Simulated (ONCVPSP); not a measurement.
Pseudopotential generation for Tl (Z = 81): ONCV, LDA (Perdew-Wang 92), scalar-relativistic.

Input for ONCVPSP 4.0.1:

```
# ATOM AND REFERENCE CONFIGURATION
# atsym  z   nc   nv     iexc    psfile
  Tl 81.00   10    5  -001012      upf
#
#   n    l    f
    1    0    2.00
    2    0    2.00
    2    1    6.00
    3    0    2.00
    3    1    6.00
    3    2   10.00
    4    0    2.00
    4    1    6.00
    4    2   10.00
    4    3   14.00
    5    0    2.00
    5    1    6.00
    5    2   10.00
    6    0    2.00
    6    1    1.00
#
# PSEUDOPOTENTIAL AND OPTIMIZATION
# lmax
    2
#
#   l,   rc,      ep,       ncon, nbas, qcut
    0    1.55    0.00    4    7    9.50
    1    2.00    0.00    4    7    6.10
    2    1.25    0.00    4    8    8.90
#
# LOCAL POTENTIAL
# lloc, lpopt,  rc(5),   dvloc0
    4    5    1.15    1.00
#
# VANDERBILT-KLEINMAN-BYLANDER PROJECTORs
# l, nproj, debl
    0    2    0.30
    1    2    2.20
    2    1    0.50
#
# MODEL CORE CHARGE
# icmod, fcfact, rcfact
    0    0.00    0.00
#
# LOG DERIVATIVE ANALYSIS
# epsh1, epsh2, depsh
   -6.00    5.00    0.04
#
# OUTPUT GRID
# rlmax, drl
    6.00    0.01
#
# TEST CONFIGURATIONS
# ncnf
    4
# nvcnf
#   n    l    f
    5
    5    0    2.00
    5    1    6.00
    5    2   10.00
    6    0    2.00
    6    1    0.00
#
    5
    5    0    2.00
    5    1    6.00
    5    2   10.00
    6    0    1.00
    6    1    0.00
#
    5
    5    0    2.00
    5    1    6.00
    5    2   10.00
    6    0    0.00
    6    1    0.00
#
    5
    5    0    2.00
    5    1    6.00
    5    2    9.00
    6    0    0.00
    6    1    0.00
#
```

Command:

```bash
oncvpsp.x < Tl.dat > Tl.out
```

The program printed (shortened: citation, most of the input echo, consistency checks and plot data are left out):

```
ONCVPSP  (Optimized Norm-Conservinng Vanderbilt PSeudopotential)
scalar-relativistic version 4.0.1

#   n    l    f        energy (Ha)
    1    0    2.00    -3.1446741E+03
    2    0    2.00    -5.5994934E+02
    2    1    6.00    -4.8171799E+02
    3    0    2.00    -1.3364188E+02
    3    1    6.00    -1.1113319E+02
    3    2   10.00    -8.7795729E+01
    4    0    2.00    -2.9800390E+01
    4    1    6.00    -2.2421504E+01
    4    2   10.00    -1.3777175E+01
    4    3   14.00    -4.2042970E+00
    5    0    2.00    -4.8252277E+00
    5    1    6.00    -2.8025328E+00
    5    2   10.00    -5.7415687E-01
    6    0    2.00    -3.6123179E-01
    6    1    1.00    -9.4660486E-02

Reference configufation results
  iterations    24
  all-electron total energy (Ha)   -2.02349716D+04

Begin loop to  construct optimized pseudo wave functions
and semi-local pseudopoentials for all angular momenta

Calculating optimized projector #   1

 for l=   0

    Fraction of norm inside rc  0.979295
    Optimizing pswf for qcut=   9.51 a_B^-1,  ecut=  45.22 Ha
    Residual kinetic energy error=  2.52D-07 Ha

    Energy error per electron        Cutoff
         Ha          eV             Ha
         0.01000     0.27211       22.35
         0.00100     0.02721       28.92
         0.00010     0.00272       34.05
         0.00001     0.00027       38.14

Calculating optimized projector #   2

 for l=   0

    Fraction of norm inside rc  0.115268
    Optimizing pswf for qcut=   9.51 a_B^-1,  ecut=  45.22 Ha
    Residual kinetic energy error=  3.63D-07 Ha

    Energy error per electron        Cutoff
         Ha          eV             Ha
         0.01000     0.27211       20.39
         0.00100     0.02721       28.66
         0.00010     0.00272       34.71
         0.00001     0.00027       39.41

Calculating optimized projector #   1

 for l=   1

    Fraction of norm inside rc  0.989969
    Optimizing pswf for qcut=   6.10 a_B^-1,  ecut=  18.62 Ha
    Residual kinetic energy error=  5.23D-05 Ha

    Energy error per electron        Cutoff
         Ha          eV             Ha
         0.01000     0.27211       12.84
         0.00100     0.02721       15.59
         0.00010     0.00272       17.88
         0.00001     0.00027       33.93

Calculating optimized projector #   2

 for l=   1

    Fraction of norm inside rc  0.084426
    Optimizing pswf for qcut=   6.10 a_B^-1,  ecut=  18.62 Ha
    Residual kinetic energy error=  1.09D-05 Ha

    Energy error per electron        Cutoff
         Ha          eV             Ha
         0.01000     0.27211        9.74
         0.00100     0.02721       13.39
         0.00010     0.00272       16.24
         0.00001     0.00027       19.30

Calculating optimized projector #   1

 for l=   2

    Fraction of norm inside rc  0.461666
    Optimizing pswf for qcut=   8.89 a_B^-1,  ecut=  39.50 Ha
    Residual kinetic energy error=  5.45D-05 Ha

    Energy error per electron        Cutoff
         Ha          eV             Ha
         0.01000     0.27211       18.21
         0.00100     0.02721       22.48
         0.00010     0.00272       34.71
         0.00001     0.00027      123.61

Construct Vanderbilt / Kleinmman-Bylander projectors

B matrix Hermiticity error, ll=   0
   1   2    9.8141E-04

  Orthonormal projector coefficients  1.5069E+01  2.2075E+00

B matrix Hermiticity error, ll=   1
   1   2    3.1245E-04

  Orthonormal projector coefficients  8.7648E+00  1.5605E+00

Pseudoatom total energy -173.774841

Diagnostic tests using Vanderbilt-Kleinman-Bylander pseudopotentials
  1 or more projectors used as specified by nproj input data

   l    rcore       rmatch      e in        delta e   norm test  slope test

   0   1.5548443   1.6020527  -4.8252277   0.0000091   1.0003366   1.0003068
   0   1.5548443   1.6020527  -0.3612318   0.0000060   1.0000541   1.0000399

   1   2.0109444   2.0720011  -2.8025328   0.0000071   1.0002223   1.0002050
   1   2.0109444   2.0720011  -0.0946605   0.0000021   1.0000303   1.0000189

   2   1.2536018   1.2916638  -0.5741569   0.0000048   1.0000051   1.0000279

 Testing for bound ghosts
   n   l    E NL Schr. Eq   E Basis Diag.   E Cutoff

   1   0       -4.825219       -4.825218     79.21
   2   0       -0.361226       -0.332386     79.21

   2   1       -2.802526       -2.802524     55.90
   3   1       -0.094658       -0.059805     55.90

   3   2       -0.574152       -0.566320    163.80

 Testing for highly-localized positive-energy ghosts
       l    <radius>/rc     E Basis Diag.   E Cutoff

       0        0.621057        9.087592     79.21  WARNING - GHOST(+)

Test configuration 0

   n   l     f        eae           eps        diff
   1   0  2.0000-3144.67412302
   2   0  2.0000 -559.94933501
   2   1  6.0000 -481.71799497
   3   0  2.0000 -133.64187772
   3   1  6.0000 -111.13319410
   3   2 10.0000  -87.79572868
   4   0  2.0000  -29.80039005
   4   1  6.0000  -22.42150420
   4   2 10.0000  -13.77717454
   4   3 14.0000   -4.20429703
   5   0  2.0000   -4.82522772   -4.82521867    9.06D-06
   5   1  6.0000   -2.80253276   -2.80252564    7.12D-06
   5   2 10.0000   -0.57415687   -0.57415207    4.80D-06
   6   0  2.0000   -0.36123179   -0.36122574    6.04D-06
   6   1  1.0000   -0.09466049   -0.09465836    2.13D-06

    Total energies and differences
      AE_ref= -2.02349716D+04  AE_tst= -2.02349716D+04  dif=  0.00D+00
      PS_ref= -1.73774841D+02  PS_tst= -1.73774841D+02  dif= -1.71D-12
      PSP excitation error=  1.71D-12

Test configuration 1

   n   l     f        eae           eps        diff
   1   0  2.0000-3144.94619274
   2   0  2.0000 -560.22039852
   2   1  6.0000 -481.98914848
   3   0  2.0000 -133.91286657
   3   1  6.0000 -111.40419447
   3   2 10.0000  -88.06666157
   4   0  2.0000  -30.07137989
   4   1  6.0000  -22.69249579
   4   2 10.0000  -14.04814598
   4   3 14.0000   -4.47526766
   5   0  2.0000   -5.09633845   -5.09665617   -3.18D-04
   5   1  6.0000   -3.07393463   -3.07411205   -1.77D-04
   5   2 10.0000   -0.84449963   -0.84451507   -1.54D-05
   6   0  2.0000   -0.61322692   -0.61322923   -2.31D-06

    Total energies and differences
      AE_ref= -2.02349716D+04  AE_tst= -2.02347731D+04  dif=  1.99D-01
      PS_ref= -1.73774841D+02  PS_tst= -1.73576176D+02  dif=  1.99D-01
      PSP excitation error= -9.25D-05

Test configuration 2

   n   l     f        eae           eps        diff
   1   0  2.0000-3145.34151597
   2   0  2.0000 -560.61237150
   2   1  6.0000 -482.38121009
   3   0  2.0000 -134.30511489
   3   1  6.0000 -111.79644447
   3   2 10.0000  -88.45867327
   4   0  2.0000  -30.46372854
   4   1  6.0000  -23.08480605
   4   2 10.0000  -14.44033488
   4   3 14.0000   -4.86739138
   5   0  2.0000   -5.48787255   -5.48930645   -1.43D-03
   5   1  6.0000   -3.46530484   -3.46595992   -6.55D-04
   5   2 10.0000   -1.22815275   -1.22812827    2.45D-05
   6   0  1.0000   -0.94885854   -0.94894965   -9.11D-05

    Total energies and differences
      AE_ref= -2.02349716D+04  AE_tst= -2.02339942D+04  dif=  9.77D-01
      PS_ref= -1.73774841D+02  PS_tst= -1.72796970D+02  dif=  9.78D-01
      PSP excitation error= -4.04D-04

Test configuration 3

psatom: WARNING lschvkbb convergence error n,l,iter=   3   1   4
ea(ii),et,emin,emax -1.023342E-01 -1.125676E-01 -1.125676E-01 -1.125676E-01
run_config: WARNING for fully non-local PS atom, stg. 1
 WARNING no output for configuration 4

Test configuration 4

psatom: WARNING lschvkbb convergence error n,l,iter=   3   1   3
ea(ii),et,emin,emax -9.465836E-02 -1.041242E-01 -1.041242E-01 -1.041242E-01
run_config: WARNING for fully non-local PS atom, stg. 1
 WARNING no output for configuration 5
```

The run took about 3.8 s on one core of a shared server CPU.
